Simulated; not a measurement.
K, 19 electrons, occupied as [Ar] 4s1.

Method: Dirac Kohn-Sham, PBE, spin-unpolarised, spherical densities, point nucleus; computed with a radial shooting solver on a logarithmic mesh with Libxc functionals.

Energy parts (hartree):
total: -602.08996
kinetic: 606.26425
electron-nucleus: -1433.47832
Hartree: 258.49020
exchange-correlation: -33.36609

Orbitals (lengths in bohr, moments of r in powers of bohr; r(max) is where P^2 peaks):
orbital  occ.  eigenvalue (hartree)   <1/r>      <r^4>   r(max)
1s1/2       2             -129.4235   18.72  0.0002014  0.05301
2s1/2       2             -12.98524   3.806    0.05661   0.3182
2p1/2       2             -10.36285   3.726    0.04800   0.2614
2p3/2       4             -10.25656   3.691    0.04918   0.2633
3s1/2       2              -1.29871   1.099      5.786    1.077
3p1/2       2              -0.69785  0.9600      10.94    1.152
3p3/2       4              -0.68805  0.9529      11.23    1.159
4s1/2       1              -0.08522  0.2554       1419    4.166
4p1/2       0              -0.02975  0.1769       6087    5.720
4p3/2       0              -0.02948  0.1761       6180    5.743

The highest occupied level is 4s1/2 at -2.319 eV. For comparison, the ionisation energy in NIST's Atomic Spectra Database is 4.341 eV (measured). In exact Kohn-Sham theory the highest level is minus the ionisation energy, but local and semilocal functionals leave it too shallow, through self-interaction and a potential that decays too fast; potentials with the right tail come closer. The density falls to 0.001 e/bohr^3 at r = 4.39 bohr.

Run on one thread of a shared host, so times are rough (Arm Neoverse N1): 0.12 s of CPU time, 0.12 s wall, 13 iterations on 2669 mesh points.

Beside tabulated values, note that spin-unpolarised runs miss the spin-polarisation part of the exchange energy of open shells.
